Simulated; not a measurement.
C6H14MoO4⁻, that is MoO2(OiPr)2 with one electron more. Total charge -1; doublet. Geometry PBE-D4/def2-SVP, that of the neutral singlet; atoms count from 1.

```xyz
25

Mo   -0.2450    0.3679    0.0045
O    -0.7870    1.2405   -1.3591
O    -0.8265    1.1856    1.3859
O     1.6236    0.3040    0.0412
C     2.6884    1.0899    0.6048
C     2.6626    0.9853    2.1262
C     2.6005    2.5261    0.0940
H     3.6203    0.6202    0.2166
H     1.7236    1.4166    2.5298
H     3.5168    1.5378    2.5669
H     2.7310   -0.0725    2.4480
H     2.5828    2.5495   -1.0132
H     1.6790    3.0171    0.4716
H     3.4712    3.1174    0.4416
O    -0.9097   -1.3792   -0.0511
C    -2.0515   -2.0486   -0.6143
C    -1.9579   -2.0444   -2.1367
C    -3.3371   -1.4185   -0.0840
H    -1.9761   -3.0950   -0.2412
H    -1.9951   -1.0061   -2.5257
H    -2.8018   -2.6117   -2.5782
H    -1.0118   -2.5126   -2.4730
H    -3.3424   -1.4084    1.0235
H    -3.4358   -0.3736   -0.4463
H    -4.2224   -1.9873   -0.4321
```

In the def2 sets Mo takes a core potential; there is no spin–orbit coupling. The highest occupied level of the charge -1 doublet lies above zero (up to 1.45 eV). Energy differences disagree on whether the electron is bound (positive means bound): 0.33 eV (vertical, to the charge 0 singlet, at PBE0-D4/def2-TZVP), but -0.12 eV at PBE-D4/def2-TZVP.

Q: Estimate the Mulliken populations from the PBE0/def2-TZVP orbitals of the program.

A: 
```csv
atom,charge (e),spin (α − β),d electrons
Mo1,1.49,0.79,3.79
O2,-0.75,0.05,–
O3,-0.75,0.05,–
O4,-0.62,0.04,–
C5,0.18,0.00,–
C6,-0.39,0.00,–
C7,-0.38,0.01,–
H8,0.03,0.00,–
H9,0.16,0.00,–
H10,0.07,0.00,–
H11,0.10,0.00,–
H12,0.12,0.00,–
H13,0.14,0.00,–
H14,0.07,0.00,–
O15,-0.62,0.04,–
C16,0.18,0.00,–
C17,-0.39,0.00,–
C18,-0.38,0.01,–
H19,0.03,0.00,–
H20,0.16,0.00,–
H21,0.07,0.00,–
H22,0.10,0.00,–
H23,0.12,0.00,–
H24,0.14,0.00,–
H25,0.07,0.00,–
```
Mulliken values and Mayer orders depend strongly on the basis.

Q: Where does the spin sit?

A: Summed by element: Mo 0.79, O 0.18, C 0.02, H 0.01, of 1 unpaired in all. Largest on single atoms: Mo1 0.79, O3 0.05, O2 0.05.

Q: And the Mayer bond orders between bonded heavy atoms (over 0.3)?

A: Mo1–O2 1.71 (1.71 Å); Mo1–O3 1.71 (1.71 Å); Mo1–O4 0.71 (1.87 Å); Mo1–O15 0.71 (1.87 Å); O4–C5 1.04 (1.44 Å); C5–C6 0.98 (1.53 Å); C5–C7 0.99 (1.53 Å); O15–C16 1.04 (1.44 Å); C16–C17 0.98 (1.53 Å); C16–C18 0.99 (1.53 Å).
